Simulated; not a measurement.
The input (input.yaml):

```yaml
crystal:
  periodic: [false, false, false]
  atoms:
    - { symbol: Si, position_ang: [0.0, 0.0, 0.0] }
    - { symbol: H, position_ang: [0.0, 0.0, 1.71] }
    - { symbol: H, position_ang: [1.3768, 0.0, -0.4862] }
    - { symbol: F, position_ang: [-0.7489, 1.2974, -0.5295] }
    - { symbol: O, position_ang: [-0.7913, -1.3709, -0.5594] }
    - { symbol: H, position_ang: [-1.2459, -1.8365, 0.2129] }
    - { symbol: O, position_ang: [0.0, 0.0, 3.02] }
    - { symbol: H, position_ang: [-0.5144, -0.8011, 3.3571] }
magnetization:
  spin_polarized: true
  initial_magnetization: 1
basis:
  gaussian: { orbitals: def2-SVP }
hamiltonian:
  xc: pbe
  dispersion: d4
relax:
  f_tol: 0.15
  max_steps: 25
  restrain:
    - { distance: [1, 6], at: 2.21, k: 30.0 }
    - { distance: [0, 1], at: 1.46, k: 30.0 }
```

Command:

```bash
$ dft run input.yaml --threads 2 --pin off --max-ram 3072MiB --backend cpu --events-out ev --progress --plain --runs-dir out
```

Hardware: 2 threads of Arm Neoverse V2, on a shared host.

Problem. Roughly how long does this run take, and how much memory?

Solution. 54 s, with a peak of 0.17 GiB, for 25 ionic steps.
